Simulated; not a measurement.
Rn IX, configuration [Xe] 4f14 5d10 (the NIST ground configuration).

Calculated with a radial shooting solver on a logarithmic mesh with Libxc functionals: Dirac Kohn-Sham, LDA (Slater exchange, Perdew-Wang correlation), spin-unpolarised, spherical densities, point nucleus; speed of light set to 13703.6 atomic units (100 times the physical value, a model run).

Energy parts (hartree):
total: -21847.1558
kinetic: 21841.0354
electron-nucleus: -51643.3410
Hartree: 8333.7963
exchange-correlation: -378.6464

Orbitals (lengths in bohr, moments of r in powers of bohr; <r^-3> diverges for s and p1/2; r(max) is where P^2 peaks):
orbital  occ.  eigenvalue (hartree)   r(max)  <r^-3>      <r^2>       <r^4>
1s1/2       2             -3208.532  0.01168       -  0.0004138   4.312e-07
2s1/2       2             -550.2976  0.06335       -   0.006390  0.00006829
2p1/2       2             -531.2563  0.04905       -   0.004699  0.00004248
2p3/2       4             -531.2486  0.04905   22760   0.004699  0.00004248
3s1/2       2             -137.0685   0.1721       -    0.03897    0.002252
3p1/2       2             -127.8733   0.1614       -    0.03568    0.001968
3p3/2       4             -127.8716   0.1614    5066    0.03568    0.001968
3d3/2       4             -110.6447   0.1262   914.0    0.02719    0.001278
3d5/2       6             -110.6442   0.1262   914.0    0.02719    0.001278
4s1/2       2             -34.91130   0.3790       -     0.1805     0.04644
4p1/2       2             -30.78924   0.3765       -     0.1827     0.04868
4p3/2       4             -30.78882   0.3765    1257     0.1827     0.04868
4d3/2       4             -23.12914   0.3656   205.0     0.1856     0.05334
4d5/2       6             -23.12904   0.3656   205.0     0.1856     0.05334
4f5/2       6             -12.63148   0.3161   49.59     0.1876     0.06462
4f7/2       8             -12.63145   0.3161   49.59     0.1876     0.06462
5s1/2       2              -9.50262   0.8018       -     0.8159      0.9373
5p1/2       2              -8.01072   0.8343       -     0.9101       1.187
5p3/2       4              -8.01063   0.8343   269.8     0.9101       1.187
5d3/2       4              -5.47043   0.9233   34.65      1.205       2.178
5d5/2       6              -5.47042   0.9233   34.65      1.205       2.178

The highest occupied level is 5d5/2 at -148.86 eV. The density falls to 0.001 e/bohr^3 at r = 2.46 bohr.

The run behind this took 0.12 s of wall time on one thread (processor not recorded).
